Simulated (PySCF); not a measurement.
B(H)2(Cl)(HNMe2) (C2H9BClN), SMILES BCl.CNC (of its parts, which are bonded in the computed structure), neutral, multiplicity 1.

Geometry: B3LYP-D3(BJ)/def2-SVP. The structure was generated by enumeration; whether it is a known compound was not checked.

Calculation: B3LYP/def2-TZVP in PySCF.

Gas-phase values at a fixed geometry.

The total energy comes out as -621.57894 hartree, the point group is Cs and the highest occupied level is -6.89 eV. The lowest empty level is -0.02 eV, the orbital gap is 6.87 eV and the dipole moment comes out as 6.04 D. The quadrupole, principal values (traceless, Buckingham form, about the centre of nuclear charge) comes out as -3.88, 1.58, 2.30 D·Å and the mean static polarisability comes out as 62.5 bohr³ (9.26 Å³). The polarisability, principal values is 60.0, 60.4, 67.1 bohr³.
